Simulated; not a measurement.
Reaction (formal exchange of groups at the Sb–C bond): `C[CH](S)[SbH2]` + `COCN` → `NC[O][SbH2]` + `CC(C)S`

Calculated with an electronic-structure code (gas phase, PBE0-D4/def2-TZVP geometries, no zero-point term in ΔE). CBS: MP2 limit from def2 TZ/QZ plus the TZ coupled-cluster correction, frozen cores. This one scheme is used for every species. DFT in def2-TZVPP. Elements past krypton have def2 core potentials. For Sb outer-core shells are correlated without core-valence functions, which leaves a few kJ/mol of doubt a bond. One conformer a species, not always the lowest.

`C[CH](S)[SbH2]`:

Cartesian coordinates in Å:
```
C 0.990 0.765 -0.133
C 0.123 -0.461 -0.344
S -0.707 -0.290 -1.952
Sb -1.382 -0.757 1.208
H 0.389 1.677 -0.121
H 1.735 0.860 -0.930
H 1.518 0.698 0.820
H 0.743 -1.359 -0.366
H -1.366 -1.460 -1.943
H -1.770 0.906 1.254
H -0.272 -0.580 2.506
```

`COCN`:

Cartesian coordinates in Å:
```
C 0.618 -0.094 1.305
O 0.639 0.791 0.221
C 0.182 0.217 -0.989
N -1.212 -0.079 -1.079
H 1.189 -1.009 1.087
H 1.079 0.413 2.152
H -0.403 -0.382 1.592
H 0.439 0.950 -1.755
H 0.742 -0.708 -1.185
H -1.779 0.735 -0.880
H -1.494 -0.833 -0.469
```

`NC[O][SbH2]`:

Z-matrix (Å, degrees):
```
C
O 1 1.392
N 1 1.447 2 110.1
H 1 1.098 2 106.4 3 -123.4
H 1 1.101 2 111.9 3 118.8
Sb 2 1.996 1 112.6 3 -40.8
H 3 1.012 1 112.4 2 -81.0
H 3 1.010 1 113.1 2 154.5
H 6 1.717 2 97.4 1 95.0
H 6 1.718 2 88.4 1 -174.7
```

`CC(C)S`:

Cartesian coordinates in Å:
```
C 0.720 -0.308 -1.076
C -0.066 0.535 -0.088
C -1.150 -0.261 0.615
S 1.026 1.387 1.096
H 1.479 0.284 -1.587
H 1.223 -1.133 -0.562
H 0.050 -0.741 -1.825
H -0.527 1.373 -0.621
H -1.841 -0.693 -0.116
H -0.713 -1.084 1.188
H -1.719 0.365 1.304
H 1.518 0.276 1.672
```

Problem. Is it downhill or uphill in electronic energy at CCSD(T)/CBS, and by how much? (Best estimate.)

Solution. The program gave: Downhill: ΔE = -18.5 kcal/mol.

Problem. What do these levels give: ωB97X-V, ωB97M-V, B2PLYP, r2SCAN, MP2/def2-TZVPP, MP2/CBS(def2)? (Estimate.)

Solution. The calculation gave: ωB97X-V -18.9, ωB97M-V -18.8, B2PLYP -18.6, r2SCAN -19.2, MP2/def2-TZVPP -17.6, MP2/CBS(def2) -18.7 kcal/mol.

Largest T1 diagnostic among the species: 0.014.

In def2-TZVPP, CCSD(T) changes the Hartree–Fock value by +1.1 kcal/mol (the triples alone add +0.1 kcal/mol) and MP2 changes it by +1.0 kcal/mol.

Wall-clock times of runs on species here (10 to 12 atoms): PBE0-D4/def2-TZVPP single point (4 runs), 1.8 to 2.9 s each on 2 to 4 threads; B97M-V/def2-TZVPP single point (2 runs), 4.6 to 5 s each on 4 threads; wB97X-V/def2-TZVPP single point (4 runs), 4.1 to 7.5 s each on 2 to 4 threads; PBE0-D4/def2-TZVP relaxation (4 runs), 10 to 31 s each on 2 to 4 threads; PBE0-D4/def2-TZVP vibrational analysis (2 runs), 93 s to 1.8 min each on 4 threads; CCSD(T)/def2-TZVPP single point (4 runs), 16 s to 3 min each on 2 to 4 threads, plus one NVIDIA H100 GPU for one of the runs. They ran on various AMD EPYC and Arm Neoverse processors (where recorded). Some hosts and some GPUs were shared with other jobs. The program was a development build.
